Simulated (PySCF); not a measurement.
Species: Si(NCO)Me3, C₄H₉NOSi.
Bonds: Si1–N2, Si1–C5, Si1–C9, Si1–C13, N2–C3, C3–O4. Hydrogens: H6, H7, H8 on C5; H10, H11, H12 on C9; H14, H15, H16 on C13.

Level of theory: PySCF 2.14.0, PBE0-D3(BJ)/def2-SVP geometry optimisation, gas phase.

Q: Give the optimised bond lengths and angles.

A: 
```csv
bond,length (pm)
Si1–N2,174.1
"Si1–C5, Si1–C9, Si1–C13",187.1
N2–C3,119.5
C3–O4,117.1
C5–H6 and 8 like bonds,110.1
```

Bonds in one row agree within 1 pm and their mean is given. A selection of angles:
```csv
angle,degrees
N2–Si1–C5,107.5
C5–Si1–C9,111.3
Si1–N2–C3,179.8
N2–C3–O4,180.0
Si1–C5–H6,110.8
H6–C5–H7,108.0
```

All 3 C–Si bonds measure 1.871 Å. Si1 (silicon bonded to 3 C and N) is tetrahedral (angles from 107.5° to 111.4°).

Point group: C3v (every atom within 0.08 Å of its image). PBE0-D3(BJ)/def2-SVP frequencies: not computed here.

Time and hardware: the PBE0-D3(BJ)/def2-SVP geometry optimisation behind this (16 atoms in its input) took 5.2 min (wall time) on one thread of Intel Xeon at 2.5 GHz, with a peak memory of 0.59 GiB. The host was shared, so the time is rough.
